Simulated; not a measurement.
The nuclear charge of neutral moscovium is varied continuously with 115 electrons held in [Rn] 5f14 6d10 7s2 7p3 (a fixed model configuration). All-electron calculation, scalar-relativistic Kohn-Sham, r2SCAN, spin-polarised, spherical densities, finite nucleus; open shells are filled with parallel spins first (spin-orbit coupling, left out, can overturn this in heavy ions); meta-GGA in the generalised Kohn-Sham scheme; Fermi nuclear charge, rms radius 6.1 fm (estimated from 0.836 A^(1/3) + 0.57 fm). Program: a radial shooting solver on a logarithmic mesh with Libxc functionals. By the Hellmann-Feynman theorem dE/dZ = E(electron-nucleus)/Z, the electronic potential at the nucleus (averaged over a nucleus of fixed radius). The scalar-relativistic energy here is not variational (the density holds large components alone), so the two differ by a part that grows with Z.

| Z | E (hartree) | E(electron-nucleus)/Z (hartree) | HOMO | e(HOMO) (eV) | <r> HOMO (bohr) |
|---|---|---|---|---|---|
| 114.75 | -50132.1154 | -1176.31 | 7p | -3.398 | 3.351 |
| 115 | -50433.2695 | -1181.91 | 7p | -5.137 | 3.201 |
| 115.25 | -50735.8891 | -1187.54 | 7p | -7.000 | 3.076 |
| 115.5 | -51039.9830 | -1193.21 | 7p | -8.973 | 2.969 |
| 115.75 | -51345.5601 | -1198.91 | 7p | -11.046 | 2.875 |
| 116 | -51652.6297 | -1204.64 | 7p | -13.212 | 2.793 |

The central difference of E at Z = 115 is -1207.547 hartree, to compare with the third column; the second derivative is -23.4 hartree.

Cost: 6 timed runs behind this took 0.27 to 0.31 s of wall time each (median 0.29 s), on one thread (processor not recorded).
